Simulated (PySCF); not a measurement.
Parent: `[cH:1]1[n:2][n:3][cH:4][o:5]1`, C2H2N2O.

Method used: CAM-B3LYP/def2-SVP geometry optimisation, gas phase in PySCF 2.14.0. One conformer each, not checked by frequencies here.

```csv
coordinate of the parent,value
C1–N2,1.284 Å
N2–N3,1.382 Å
N3–C4,1.284 Å
C4–O5,1.346 Å
C1–O5,1.346 Å
N2–C1–O5,112.7°
C1–N2–N3,106.2°
N2–N3–C4,106.2°
N3–C4–O5,112.7°
C1–O5–C4,102.3°
```

Problem. How does the shared frame change in `[N:1]#[C:2][c:3]1[n:4][n:5][cH:6][o:7]1`, C3HN3O? Atoms pair as C1 = C3, N2 = N4, N3 = N5, C4 = C6, O5 = O7 (parent first).

Solution. 
```
  parent  relative  value in the relative  change
   C1–N2     C3–N4                1.290 Å  +0.006
   N2–N3     N4–N5                1.371 Å  -0.011
   N3–C4     N5–C6                1.287 Å  +0.003
   C4–O5     C6–O7                1.343 Å  -0.003
   C1–O5     C3–O7                1.348 Å  +0.002
N2–C1–O5  N4–C3–O7                 112.7°     0.0
C1–N2–N3  C3–N4–N5                 106.0°    -0.2
N2–N3–C4  N4–N5–C6                 106.5°    +0.3
N3–C4–O5  N5–C6–O7                 112.7°     0.0
C1–O5–C4  C3–O7–C6                 102.1°    -0.2
```

Of the parent's bonds, N2–N3 changes most (-0.011 Å). Bonds of the relative outside the shared frame: N1≡C2 1.153, C2–C3 1.427 Å. Point group C2v → Cs.

Timing: of two timed runs behind this (CAM-B3LYP/def2-SVP geometry optimisation; inputs of 7 to 8 atoms), the shorter needed 7.7 s of wall time and the longer 22 s, on one thread of AMD EPYC 9R45 or Intel Xeon 6975P-C. The hosts were shared with other jobs, which can slow a run.
